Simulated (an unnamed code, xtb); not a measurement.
PBE against PBE0 for C2H8OSi, multiplicity 1. Each level is taken at its own relaxed geometries (xtb for GFN2-xTB; the unnamed code for the rest; where no basis is named, def2-TZVP; DFT functionals carry a dispersion term only where D3 is named).

The structure compared is the lowest at PBE0 among those that both levels reach and that pass the checks made (modes over 15 cm⁻¹, clear bonding, no singlet with degenerate open orbitals and, where defined, T1 under 0.022 for singlets or 0.03 for open shells and <S²> within 0.1 of the pure value). Its geometry at PBE:

```xyz
12

C      1.5702    -0.2570     0.3148
C     -1.4278    -0.7324    -0.2355
O     -0.3542     1.9655     0.2313
Si     0.0044     0.4691    -0.4292
H      1.4439    -0.4830     1.3850
H      2.4142     0.4401     0.2116
H      1.8425    -1.1959    -0.1918
H     -1.6190    -0.9687     0.8228
H     -1.2130    -1.6804    -0.7526
H     -2.3511    -0.3156    -0.6631
H     -0.5320     1.9847     1.1837
H      0.2218     0.7736    -1.8770
```
Charge 0, spin multiplicity 1.

| quantity | GFN2-xTB | PBE | PBE0 |
|---|---|---|---|
| OCC[SiH3] (C1) above C[SiH](C)O (Cs) (kcal/mol) | 31.1 | 52.4 | ___ |
| COC[SiH3] (Cs) above C[SiH](C)O (Cs) (kcal/mol) | 34.6 | 64.4 | ___ |
| C[C@@H](O)[SiH3] (C1) above C[SiH](C)O (Cs) (kcal/mol) | 32.0 | 54.9 | ___ |
| C[SiH2]CO (C1) above C[SiH](C)O (Cs) (kcal/mol) | 39.4 | 46.6 | ___ |
| CO[SiH2]C (Cs) above C[SiH](C)O (Cs) (kcal/mol) | -2.1 | 22.2 | ___ |
| CC[SiH2]O (C1) above C[SiH](C)O (Cs) (kcal/mol) | -4.4 | 13.9 | ___ |
| mean C–H bond (Å) | 1.086 | 1.101 | ___ |
| mean C–Si bond (Å) | 1.903 | 1.879 | ___ |
| mean O–H bond (Å) | 0.953 | 0.969 | 0.958 |
| mean O–Si bond (Å) | 1.634 | 1.675 | 1.656 |
| mean Si–H bond (Å) | 1.460 | 1.495 | 1.486 |
| highest mode (cm⁻¹) | 3670 | 3765 | 3928 |

Estimate the withheld PBE0 values from the levels shown.


- OCC[SiH3] (C1) above C[SiH](C)O (Cs) (kcal/mol), PBE0: 53.6
- COC[SiH3] (Cs) above C[SiH](C)O (Cs) (kcal/mol), PBE0: 66.4
- C[C@@H](O)[SiH3] (C1) above C[SiH](C)O (Cs) (kcal/mol), PBE0: 56.8
- C[SiH2]CO (C1) above C[SiH](C)O (Cs) (kcal/mol), PBE0: 48.4
- CO[SiH2]C (Cs) above C[SiH](C)O (Cs) (kcal/mol), PBE0: 22.6
- CC[SiH2]O (C1) above C[SiH](C)O (Cs) (kcal/mol), PBE0: 14.0
- mean C–H bond (Å), PBE0: 1.093
- mean C–Si bond (Å), PBE0: 1.868

PBE − PBE0: OCC[SiH3] (C1) above C[SiH](C)O (Cs) (kcal/mol) -1.2; COC[SiH3] (Cs) above C[SiH](C)O (Cs) (kcal/mol) -2.0; C[C@@H](O)[SiH3] (C1) above C[SiH](C)O (Cs) (kcal/mol) -1.9; C[SiH2]CO (C1) above C[SiH](C)O (Cs) (kcal/mol) -1.7; CO[SiH2]C (Cs) above C[SiH](C)O (Cs) (kcal/mol) -0.4; CC[SiH2]O (C1) above C[SiH](C)O (Cs) (kcal/mol) -0.1; mean C–H bond (Å) +0.007; mean C–Si bond (Å) +0.012; mean O–H bond (Å) +0.011; mean O–Si bond (Å) +0.019; mean Si–H bond (Å) +0.009; highest mode (cm⁻¹) -163.

Energy differences are electronic, without zero-point terms. The ab initio and DFT runs are restricted. Only some starts were tried; other isomers or loose complexes may lie lower. Modes are matched by rank, not by symmetry. 

PBE0 is itself an approximate functional, so these are differences between two approximations. Differences are taken before rounding.
Bonds are judged by distance (1.2 times the sum of covalent radii, 1.32 for bridging hydrogen, 1.5 where pieces are held stiffly; atoms across a flat four-ring of two O, N, S or halogen bridges, and doubly bridged s-block atoms, are not joined).
